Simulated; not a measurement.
Values are calculated unless marked as measured or tabulated.
Q: Neutral livermorium, configuration [Rn] 5f14 6d9.5 7s2 7p4 6f0.5 (fractional occupations, a model configuration). Level of theory: Dirac Kohn-Sham, PBE, spin-unpolarised, spherical densities, finite nucleus; open shells are shared between the two j in proportion to 2j + 1; Fermi nuclear charge, rms radius 6.12 fm (estimated from 0.836 A^(1/3) + 0.57 fm) (a radial shooting solver on a logarithmic mesh with Libxc functionals).

Spin-orbit splittings of the eigenvalues, e(l+1/2) - e(l-1/2), with zeta = 2 splitting/(2l+1) and mean radii in bohr:

| shell | occ. | splitting (eV) | zeta (eV) | <r> j=l-1/2 | <r> j=l+1/2 |
|---|---|---|---|---|---|
| 2p | 6 | 13320 | 8879 | 0.02864 | 0.04281 |
| 3p | 6 | 3241 | 2160 | 0.09192 | 0.1172 |
| 3d | 10 | 526.5 | 210.6 | 0.09964 | 0.1063 |
| 4p | 6 | 934.3 | 622.9 | 0.2096 | 0.2552 |
| 4d | 10 | 144.5 | 57.80 | 0.2462 | 0.2579 |
| 4f | 14 | ? | ? | 0.2368 | 0.2423 |
| 5p | 6 | 274.4 | 183.0 | 0.4271 | 0.5146 |
| 5d | 10 | 37.79 | 15.11 | 0.5396 | 0.5646 |
| 5f | 14 | 8.531 | 2.438 | 0.6344 | 0.6492 |
| 6p | 6 | 62.88 | 41.92 | 0.8898 | 1.105 |
| 6d | 9.5 | 5.687 | 2.275 | 1.349 | 1.438 |
| 6f | 0.5 | 1.236e-06 | 3.532e-07 | 26.84 | 26.84 |
| 7p | 4 | 7.239 | 4.826 | 2.268 | 3.108 |

Estimate the 4f splitting.

A: 43.01 eV (zeta = 12.29 eV).

Run time: the run behind this took 0.74 s of wall time on one thread (processor not recorded).
